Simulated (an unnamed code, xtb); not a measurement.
Species: Ga2O, charge 0, multiplicity 1. SMILES: [Ga][O][Ga]

Atoms: Ga1, O2, Ga3. Bonds: Ga1-O2, O2-Ga3.

Optimised bond lengths (Å) and angles (degrees) at several levels: GFN2-xTB with xtb; HF/def2-TZVP with the unnamed code; PBE/def2-TZVP with the unnamed code; r2SCAN/def2-TZVP with the unnamed code; B3LYP-D3(BJ)/def2-TZVP with the unnamed code; PBE0/def2-TZVP with the unnamed code; wB97X-V/def2-TZVP with the unnamed code.

```csv
coordinate,GFN2-xTB,HF/def2-TZVP,PBE/def2-TZVP,r2SCAN/def2-TZVP,B3LYP-D3(BJ)/def2-TZVP,PBE0/def2-TZVP,wB97X-V/def2-TZVP
Ga1-O2,1.808,1.782,1.825,1.800,…,1.801,1.798
O2-Ga3,1.808,1.782,1.825,1.800,…,1.801,1.798
Ga1-O2-Ga3,180.0,180.0,180.0,180.0,180.0,180.0,180.0
```

Question: Some entries are withheld; supply them.

Answer: 
- Ga1-O2, B3LYP-D3(BJ)/def2-TZVP: 1.813
- O2-Ga3, B3LYP-D3(BJ)/def2-TZVP: 1.813
